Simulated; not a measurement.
All-electron atom: Ho3+ in [Kr] 4d10 4f12 5p6 (not the ground configuration). Calculated with a radial shooting solver on a logarithmic mesh with Libxc functionals: scalar-relativistic Kohn-Sham, PBE, spin-polarised, spherical densities, finite nucleus; open shells are filled with parallel spins first (spin-orbit coupling, left out, can overturn this in heavy ions); Fermi nuclear charge, rms radius 5.2022 fm.

Radial electron density D(r) = 4 pi r^2 rho(r):

| r (bohr) | D(r) (e/bohr) | spin D(r) |
|---|---|---|
| 0.001136 | 6.122 | -0.0000350 |
| 0.001503 | 9.499 | -0.0000540 |
| 0.001989 | 14.50 | -0.0000817 |
| 0.002611 | 21.43 | -0.000119 |
| 0.003454 | 31.17 | -0.000170 |
| 0.00457 | 43.71 | -0.000231 |
| 0.006047 | 58.43 | -0.000293 |
| 0.007938 | 72.98 | -0.000334 |
| 0.0105 | 84.94 | -0.000328 |
| 0.0139 | 90.03 | -0.000244 |
| 0.01839 | 86.93 | -0.0000958 |
| 0.02433 | 80.63 | -0.00000293 |
| 0.03193 | 81.89 | -0.000195 |
| 0.04225 | 97.64 | -0.000884 |
| 0.0559 | 116.9 | -0.00178 |
| 0.07397 | 116.3 | -0.000997 |
| 0.09709 | 97.23 | 0.00859 |
| 0.1285 | 92.51 | 0.0553 |
| 0.17 | 106.5 | 0.217 |
| 0.2249 | 91.21 | 0.622 |
| 0.2952 | 55.24 | 1.31 |
| 0.3906 | 50.88 | 2.13 |
| 0.5168 | 57.34 | 2.52 |
| 0.6838 | 39.07 | 2.22 |
| 0.8975 | 19.74 | 1.53 |
| 1.188 | 11.52 | 0.813 |
| 1.571 | 6.730 | 0.303 |
| 2.079 | 2.498 | 0.0668 |
| 2.729 | 0.5162 | 0.00770 |
| 3.611 | 0.04894 | 0.000213 |
| 4.777 | 0.002010 | -0.0000335 |

D(r) has 4 maxima, at r = 0.0142, 0.0640, 0.178, 0.489 bohr, and minima at 0.0274, 0.117, 0.346 bohr, inside which lie 1.93, 11.13, 29.58 electrons.

The calculation behind this needed 0.23 s on one thread (processor not recorded).
